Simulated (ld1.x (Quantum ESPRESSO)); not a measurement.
**Configuration tests for Po (TM)**

- Element: polonium (Po)
- Generator: ld1.x (Quantum ESPRESSO) 7.5
- Type: norm-conserving Troullier–Martins (Kleinman–Bylander form)
- Functional: PBE
- Relativity: fully relativistic
- Frozen core: [Xe] 4f14 5d10
- Valence charge: 6
- Reference configuration: 6s2 6p4
- Partial waves: 6s (bound): rc 1.75 bohr; 6p (bound): rc 2.40 bohr; 6d channel at -0.15 Ry: rc 1.90 bohr
- Local potential: the d channel
- Core correction: none

Open shells are filled in proportion to 2j + 1 (rel_dist='average').

Energies are relative to the spin-unpolarised reference configuration 6s2 6p4; without spin polarisation the order of configurations can differ from experiment. The d channel is local and has no spin–orbit splitting in the pseudo-atom. The frozen-core shift is the all-electron ΔE with the core orbitals held at their reference shape minus the fully relaxed ΔE.

```json
{"valence configuration": "6s2 6p3", "charge": "+1", "ΔE all-electron (eV)": "9.386", "error AE − PS (meV)": "-4.0", "frozen-core shift (meV)": "+9.4"}
{"valence configuration": "6s2 6p2", "charge": "+2", "ΔE all-electron (eV)": "26.583", "error AE − PS (meV)": "-22", "frozen-core shift (meV)": "+64"}
{"valence configuration": "6s2 6p1", "charge": "+3", "ΔE all-electron (eV)": "52.331", "error AE − PS (meV)": "-46", "frozen-core shift (meV)": "+222"}
{"valence configuration": "6s2 6p0", "charge": "+4", "ΔE all-electron (eV)": "87.214", "error AE − PS (meV)": "+4.4", "frozen-core shift (meV)": "+565"}
{"valence configuration": "6s2 6p4.3", "charge": "-0.3", "ΔE all-electron (eV)": "-1.437", "error AE − PS (meV)": "0.0", "frozen-core shift (meV)": "+0.2"}
{"valence configuration": "6s1 6p5", "charge": "0", "ΔE all-electron (eV)": "11.170", "error AE − PS (meV)": "+5.3", "frozen-core shift (meV)": "+22"}
{"valence configuration": "6s0 6p6", "charge": "0", "ΔE all-electron (eV)": "22.642", "error AE − PS (meV)": "+30", "frozen-core shift (meV)": "+87"}
```

Levels in the configuration 6s0 6p6:

```tsv
level	all-electron (eV)	pseudo (eV)
6p j=1/2	-8.839	-8.838
6p j=3/2	-6.135	-6.142
```

Note: ghost states, extra bound levels that the all-electron valence spectrum of the same l lacks: s at -752.5 eV, p1/2 at -382.9 eV, p3/2 at -381.5 eV. A true bound ghost makes a file unfit for plane-wave use.

Cost: the run behind this took 3 s on one thread (processor not recorded).
